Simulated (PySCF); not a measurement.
## Telling isomers of C5H15PSi apart by NMR

[PySCF 2.14: structure optimised with GFN2-xTB; shieldings: GIAO PBE0/pcSseg-1; a single conformation; rapidly exchanging positions averaged; isolated molecule; non-relativistic Hamiltonian]

Chemical shifts δ = σref − σ; ¹H (31.72 ppm) and ¹³C (186.93 ppm) vs TMS, all at this level. Splittings of carbon signals by F and P are missing where no couplings were computed. Where no couplings were computed, multiplicities follow the n + 1 count of equivalent neighbours, and m marks all less simple cases (inequivalent or close neighbours, rings, F or P nearby). Shifts are as computed. Against solution values, carbons near 30 ppm lie about +3 ppm off and those near 130 ppm about +5 ppm. Of 1211 compounds with measured shifts, 218 miss one by over three times the rms of a fit or turn the order of signals round; such compounds aren't used in these exercises.

(1) Tabulate the signals of `CP(C)[Si](C)(C)C`, `CC(C)(C)C[SiH2]P` and their relative energies.

(2) What is the quickest way to tell CP(C)[Si](C)(C)C from CC(C)(C)C[SiH2]P?

Answers

(1) 
```tsv
SMILES	carbon types	δC	δH	E rel. (kcal/mol)
CP(C)[Si](C)(C)C	5×CH3	9.4, -3.1	1.01 (m, 6H), 0.06 (m, 9H)	0.0
CC(C)(C)C[SiH2]P	1×C 1×CH2 3×CH3	34.3, 33.4, 31.8	4.51 (m, 2H), 1.07 (s, 9H), 0.96 (m, 2H), 0.92 (m, 2H)	23.2
```

Energies are electronic energies at PBE0/pcSseg-1 on these geometries, without zero-point or thermal terms, each for the one conformer computed, which needn't be the lowest.

(2) Count the carbon signals: 2 against 3. The first has a methyl carbon bonded to Si (CH3) at -3.1 ppm, the second an sp3 CH2 bonded to Si at 33.4 ppm. Their most deshielded carbons lie at 9.4 and 34.3 ppm. In the proton spectra the most deshielded non-exchanging signals are 1.01 (m, 6H) and 4.51 (m, 2H).

Cost: of two timed runs behind this (PBE0/pcSseg-1 NMR shielding; inputs of 22 atoms), the shorter needed 43 s of wall time and the longer 2 min, on one thread of Arm Neoverse V1 (where recorded). Some hosts were shared, so the times are rough.
